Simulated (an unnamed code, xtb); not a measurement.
Molecule: GaH2, net charge 0, doublet state. SMILES: [GaH2]

Atoms: Ga1, H2, H3. Bonds: Ga1-H2, Ga1-H3.

Optimised bond lengths (Å) and angles (degrees) at several levels: GFN2-xTB with xtb; SVWN5/def2-TZVP with the unnamed code; r2SCAN/def2-TZVP with the unnamed code; B3LYP-D3(BJ)/def2-TZVP with the unnamed code; PBE0/def2-TZVP with the unnamed code; wB97X-V/def2-TZVP with the unnamed code; MP2/def2-TZVP with the unnamed code.

```tsv
coordinate	GFN2-xTB	SVWN5/def2-TZVP	r2SCAN/def2-TZVP	B3LYP-D3(BJ)/def2-TZVP	PBE0/def2-TZVP	wB97X-V/def2-TZVP	MP2/def2-TZVP
Ga1-H2	1.836	1.595	1.587	(withheld)	1.593	1.587	1.596
H2-Ga1-H3	110.1	120.8	120.2	(withheld)	120.4	120.4	120.1
```

Problem. Fill in the missing entries.

Solution. 
- Ga1-H2, B3LYP-D3(BJ)/def2-TZVP: 1.601
- H2-Ga1-H3, B3LYP-D3(BJ)/def2-TZVP: 119.9
